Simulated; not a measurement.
Start from `C[SiH2]N[SiH2]F` and change one atom or group to get `F[SiH2]N[SiH2][SiH3]`.

PBE0-D4/def2-TZVP geometries, multiplicity 1. Each molecule was computed in one conformer, which needn't be the lowest.

| property | `C[SiH2]N[SiH2]F` |
| --- | --- |
| HOMO–LUMO gap (PBE0/def2-TZVPP) / eV | 8.27 |
| HOMO energy (ωB97M-V/def2-TZVPP) / eV | -10.24 |
| LUMO energy (ωB97M-V/def2-TZVPP) / eV | 1.89 |
| LUMO energy (PBE0/def2-TZVPP) / eV | 0.34 |
| HOMO–LUMO gap (PBE/def2-TZVPP) / eV | 6.08 |
| LUMO energy (PBE/def2-TZVPP) / eV | -0.50 |

(1) What does the change do to each property? (An estimate is asked.)

Results:

(1) Computed: 
```tsv
property	`F[SiH2]N[SiH2][SiH3]`	shift
HOMO–LUMO gap (PBE0/def2-TZVPP) / eV	7.24	-1.03
HOMO energy (ωB97M-V/def2-TZVPP) / eV	-9.74	0.50
LUMO energy (ωB97M-V/def2-TZVPP) / eV	1.30	-0.59
LUMO energy (PBE0/def2-TZVPP) / eV	-0.39	-0.73
HOMO–LUMO gap (PBE/def2-TZVPP) / eV	5.20	-0.88
LUMO energy (PBE/def2-TZVPP) / eV	-1.23	-0.73
```

With PBE0 the HOMO rises by 0.30 eV and the LUMO falls by 0.73 eV, so the gap narrows by about 1.03 eV. PBE moves the HOMO by 0.15 eV and ωB97M-V by 0.50 eV.

Positive LUMOs are unbound, so they and the gaps depend on the basis.

Wall-clock times of runs on species here (13 atoms): PBE0-D4/def2-TZVPP single point (2 runs), 3.6 to 3.9 s each; wB97M-V/def2-TZVPP single point (2 runs), 14 to 16 s each; PBE0-D4/def2-TZVP relaxation (2 runs), 47 to 95 s each. They ran on 4 threads of Arm Neoverse V1 or Arm Neoverse V2. The hosts were shared, and the program was a development build.
